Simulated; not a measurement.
Reactions of `COC(C)(C)C`.

Isolated molecules relaxed with PBE0-D4/def2-TZVP; ΔE leaves out vibrations. CCSD(T)/CBS adds triple-zeta CCSD(T) − MP2 to the extrapolated MP2 energy (def2 sets, frozen cores). This one scheme is used for every species, atoms too. Functionals use def2-TZVPP. No spin–orbit coupling; open shells (•) take unrestricted orbitals. Spin–orbit coupling would lower the free atoms: a little for C, O. Bonds to Sc are less sure, by a few kJ/mol each and by 10 to 20 or more in all where they break to atoms, as the def2 sets lack core-valence functions. Scalar relativity is left out up to krypton. One conformer a species, not always the lowest. Close contacts that the SMILES don't draw, and that count in the energies: H···Sc 2.60 Å in `C[N](C)[Sc]1234([N](C)C)[C@@H]5[C@H]1[C@H]2[C@@]3(C)[C@@H]54`.

```tsv
reaction	r2SCAN-D4 (kJ/mol)	PBE-D4 (kJ/mol)	CCSD(T)/CBS(def2) (kJ/mol)
`COC(C)(C)C` + H₂O → tert-butanol + CH₃OH	6	6	10
`COC(C)(C)C` + `C#N` → `COC(C)(C)C#N` + CH₄	-39	-40	-30
`COC(C)(C)C` + `O[Si]Cl` → `CC(C)(C)O[Si]Cl` + CH₃OH	6	3	5
`COC(C)(C)C` → `CC(C)CCO`	-19	-23	-24
`COC(C)(C)C` → CH₃OH + isobutene	81	74	75
`COC(C)(C)C` + `C[N](C)[Sc]1234([N](C)C)[C@H]5[C@@H]1[C@@H]2[C@@H]3[C@H]54` → `C[N](C)[Sc]1234([N](C)C)[C@@H]5[C@H]1[C@H]2[C@@]3(C)[C@@H]54` + tert-butanol	-58	-59	-61
`COC(C)(C)C` → 5 C• + 12 H• + O•	7079	7192	7068
`COC(C)(C)C` → `[CH2]` (triplet) + tert-butanol	364	393	385
`COC(C)(C)C` → `COC(C)C` + `[CH2]` (triplet)	420	445	445
`COC(C)(C)C` + H₂ → `COC(C)C` + CH₄	-62	-62	-58
```

Largest T1 diagnostic: 0.014, for `C#N`.

Wall times of runs on species here (2 to 32 atoms): PBE0-D4/def2-TZVPP single point (16 runs), 0.05 to 21 s each on 2 to 11 threads, plus one NVIDIA H100 GPU for 6 of the runs; PBE0-D4/def2-TZVP vibrational analysis (11 runs), 0.15 s to 3.2 min each on 2 to 4 threads, plus one NVIDIA H100 GPU for 2 of the runs. They ran on various AMD EPYC and Arm Neoverse processors (where recorded). Some hosts and some GPUs were shared, and the program was a development build.
